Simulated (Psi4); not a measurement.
# Nuclear repulsion and electron count by hand

System: CH3Cl, charge +1, doublet, at a GFN2-xTB geometry (a state made from the parent by changing its charge; the spin is typed, not shown lowest). Level: R2SCAN/pcseg-1 run with Psi4. Sums are taken with unrounded values, so a last digit can differ.

Coordinates (Å):

```
atom         x         y         z
----  --------  --------  --------
C1    -1.08267  -0.02115  -0.03196
Cl2    0.64066   0.01251   0.01891
H3    -1.42860  -0.67442  -0.85034
H4    -1.48611  -0.40517   0.91985
H5    -1.48040   0.99374  -0.19925
```

Question: Work out the nuclear repulsion energy and the numbers of alpha and beta electrons.

Answer: In atomic units each pair adds Z_i Z_j / r_ij, with r in bohr (1 bohr = 0.529177 Å).
| pair | r (Å) | r (bohr) | Z_i Z_j | term (Eh) |
|---|---|---|---|---|
| C1-Cl2 | 1.7244 | 3.2587 | 102 | 31.3013 |
| C1-H3 | 1.1028 | 2.0840 | 6 | 2.8791 |
| C1-H4 | 1.1028 | 2.0840 | 6 | 2.8791 |
| C1-H5 | 1.1028 | 2.0840 | 6 | 2.8791 |
| Cl2-H3 | 2.3472 | 4.4355 | 17 | 3.8327 |
| Cl2-H4 | 2.3472 | 4.4355 | 17 | 3.8327 |
| Cl2-H5 | 2.3472 | 4.4355 | 17 | 3.8327 |
| H3-H4 | 1.7915 | 3.3854 | 1 | 0.2954 |
| H3-H5 | 1.7915 | 3.3854 | 1 | 0.2954 |
| H4-H5 | 1.7915 | 3.3854 | 1 | 0.2954 |
The sum is 52.3227 Eh; Psi4 gives 52.3227 Eh. The atomic numbers add up to 26, so at charge +1 there are 25 electrons; multiplicity 2 means 1 unpaired, so 13 alpha and 12 beta.
